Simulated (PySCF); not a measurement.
Precursor series Ti CH3-H. Gas-phase values, no solvent.

Level of theory: TPSSh-D3(BJ)/def2-TZVP // PBE-D3(BJ)/def2-SVP (PySCF). All candidates: neutral, multiplicity 1. 

* **LUMO**: -3.60 eV
* **HOMO–LUMO gap**: 4.63 eV
* **HOMO**: -8.23 eV

Question: Identify which member has these values.
(A) [Ti(H)4]
(B) [Ti(CH3)3(H)]
(C) [Ti(CH3)(H)3]
(D) [Ti(CH3)4]

Answer: A, [Ti(H)4]. The others give [Ti(CH3)4]: -1.99 eV, 4.79 eV, -6.78 eV; [Ti(CH3)(H)3]: -3.03 eV, 4.59 eV, -7.61 eV; [Ti(CH3)3(H)]: -2.21 eV, 4.77 eV, -6.98 eV
